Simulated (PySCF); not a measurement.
CH5F3Si2, SMILES F[SiH2]C[SiH](F)F. Heavy atoms are numbered as in [SiH2:1]([F:2])[CH2:3][SiH:4]([F:5])[F:6]. Hydrogens are named by the atom that carries them.

Geometry: PBE-D3(BJ)/def2-SVP. This is a generated structure with no PubChem entry under its InChIKey; it may be hypothetical. The values are those of a single conformer.

All values below come from ωB97X/def2-TZVP (PySCF).

ESP charges are fitted to the potential on shells at 1.4 to 2.0 van der Waals radii. Atomic charges (e), one atom of each kind:

```json
[
 {"atom": "Si1 (SiH2)", "ESP fit": "0.60", "IAO": "1.14", "meta-Löwdin": "0.98", "Mulliken": "0.54"},
 {"atom": "F2", "ESP fit": "-0.29", "IAO": "-0.55", "meta-Löwdin": "-0.52", "Mulliken": "-0.34"},
 {"atom": "C3 (CH2)", "ESP fit": "-0.68", "IAO": "-0.93", "meta-Löwdin": "-0.76", "Mulliken": "-0.52"},
 {"atom": "Si4 (SiH)", "ESP fit": "0.85", "IAO": "1.51", "meta-Löwdin": "1.35", "Mulliken": "0.76"},
 {"atom": "F5", "ESP fit": "-0.32", "IAO": "-0.54", "meta-Löwdin": "…", "Mulliken": "-0.32"},
 {"atom": "H on Si1", "ESP fit": "-0.08", "IAO": "-0.15", "meta-Löwdin": "…", "Mulliken": "-0.03"},
 {"atom": "H on C3", "ESP fit": "0.21", "IAO": "0.18", "meta-Löwdin": "…", "Mulliken": "0.16"},
 {"atom": "H on Si4", "ESP fit": "-0.10", "IAO": "-0.16", "meta-Löwdin": "…", "Mulliken": "-0.03"}
]
```

Problem. Fill in the missing entries. (Estimate from the structure and the level; the computed values follow.)

Solution. 
- F5, meta-Löwdin: -0.50
- H on Si1, meta-Löwdin: -0.11
- H on C3, meta-Löwdin: 0.15
- H on Si4, meta-Löwdin: -0.12

Computed Mayer and Wiberg (Löwdin basis) orders of the bonds:
| bond | Mayer | Wiberg |
|---|---|---|
| Si1–F2 | 1.04 | 1.64 |
| Si1–C3 | 0.96 | 1.17 |
| C3–Si4 | 0.99 | 1.17 |
| Si4–F5 | 1.09 | 1.67 |
| Si4–F6 | 1.07 | 1.66 |
